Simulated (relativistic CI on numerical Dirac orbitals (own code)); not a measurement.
**Rg72+: q coefficients and field-shift factors**

Method of calculation: Dirac-Coulomb-Breit CI, separate exchange-only KLI orbitals for each configuration, derivatives by finite differences, unscaled Slater integrals, QED left out (own radial code, finite nucleus).

Configuration list (outside the closed core [Ar] 3d10): 4s2.4p6.4d3, 4s2.4p6.4d2.4f, 4s2.4p6.4d.4f2, 4s2.4p5.4d4, 4s.4p6.4d4, 4p6.4d5, 4s2.4p6.4d.4f.5s, 4s2.4p6.4d2.5s. Levels of other configurations are missing.

With x = (α/α₀)² − 1 an excitation energy changes as ω = ω₀ + qx; K = 2q/ω₀ is the relative enhancement. Terms are leading LS components, so labels can repeat. The field-shift factor is F = δν/δ⟨r²⟩ for the transition from the lowest level.

Lowest level 4s2.4p6.4d3 2D_3/2.

```
               Level  ω₀ (cm⁻¹)   q (cm⁻¹)  F (GHz/fm²)
  4s2.4p6.4d3 4F_5/2    1180450  1.295e+06          345
  4s2.4p6.4d3 4P_3/2    1210127  1.295e+06          344
  4s2.4p6.4d3 2H_9/2    1240795  1.288e+06          351
  4s2.4p6.4d3 4P_1/2    1242558  1.295e+06          341
  4s2.4p6.4d3 2G_7/2    1244601  1.294e+06          346
  4s2.4p6.4d3 2D_5/2    1384723  1.305e+06          350
  4s2.4p6.4d3 4F_7/2    2409205   2.59e+06          692
  4s2.4p6.4d3 4F_9/2    2442506   2.59e+06          696
  4s2.4p6.4d3 4P_3/2    2463503  2.595e+06          687
  4s2.4p6.4d3 2P_1/2    2482048  2.595e+06          689
  4s2.4p6.4d3 4P_5/2    2482388  2.593e+06          682
 4s2.4p6.4d3 2H_11/2    2497334  2.585e+06          702
 4s2.4p5.4d4 2P°_3/2    2517117     258200          426
  4s2.4p6.4d3 2F_7/2    2542488   2.59e+06          691
  4s2.4p6.4d3 2F_5/2    2546555  2.598e+06          687
  4s2.4p6.4d3 2D_3/2    2660120    2.6e+06          698
 4s2.4p5.4d4 4D°_5/2    3647335  1.549e+06          768
  4s2.4p6.4d3 2G_9/2    3671471   3.89e+06         1040
 4s2.4p5.4d4 4P°_1/2    3698256   1.55e+06          760
 4s2.4p5.4d4 2D°_3/2    3705632  1.547e+06          768
 4s2.4p5.4d4 2F°_7/2    3708713  1.545e+06          771
 4s2.4p5.4d4 4F°_9/2    3710693  1.542e+06          772
4s2.4p5.4d4 2H°_11/2    3740161  1.535e+06          773
```

At this charge energies of transitions that change n are usually good to better than 1 %, and those within a shell (Δn = 0) to a few per cent.

Task: Which transition from the lowest level has the largest |K|?

Result: 4s2.4p6.4d3 4F_5/2 at 1180450 cm⁻¹, K = 2.19.
